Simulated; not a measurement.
Reactions of `C=C=C(N)[SiH3]`.

Gas-phase electronic energies from the program, PBE0-D4/def2-TZVP geometries. CBS: MP2 limit from def2 TZ/QZ plus the TZ coupled-cluster correction, frozen cores. This one scheme is used for every species. DFT in def2-TZVPP. def2 core potentials past Kr. For In outer-core shells are correlated without core-valence functions, which leaves a few kJ/mol of doubt a bond. One conformer a species, not always the lowest.

```csv
reaction,PBE-D4 (kJ/mol),MP2/CBS(def2) (kJ/mol),B2PLYP (kJ/mol),CCSD(T)/CBS(def2) (kJ/mol)
`C=C=C(N)[SiH3]` + `[NH2][In]([OH])[SH]` → `[NH2][In]([SH])[O][SiH3]` + `C=C=CN`,-83,-100,-103,-102
`C=C=C(N)[SiH3]` + `C=COC` → `C=C([SiH3])OC` + `C=C=CN`,13,16,13,13
`C=C=C(N)[SiH3]` + `[OH][Al]([OH])[SH]` → `[OH][Al]([SH])[O][SiH3]` + `C=C=CN`,-89,-101,-109,-105
`C=C=C(N)[SiH3]` + `N=C([SiH3])S` → `N=C([SiH3])S[SiH3]` + `C=C=CN`,-45,-43,-40,-43
`C=C=C(N)[SiH3]` + `OB(O[SiH3])O[SiH3]` → `[SiH3]OB(O[SiH3])O[SiH3]` + `C=C=CN`,-80,-94,-100,-97
`C=C=C(N)[SiH3]` + `NBO` → `NBO[SiH3]` + `C=C=CN`,-68,-80,-87,-82
`C=C=C(N)[SiH3]` → `C#C[SiH2]CN`,8,-38,-19,-29
```

Largest T1 diagnostic: 0.015, for `[NH2][In]([OH])[SH]`.

Wall times of runs on species here: PBE0-D4/def2-TZVP vibrational analysis (9 runs), 60 s to 2.4 min each. They ran on 2 to 4 threads of various AMD EPYC and Arm Neoverse processors (where recorded), plus one NVIDIA H100 GPU for one of the runs. Some shared hosts and GPUs; development build.
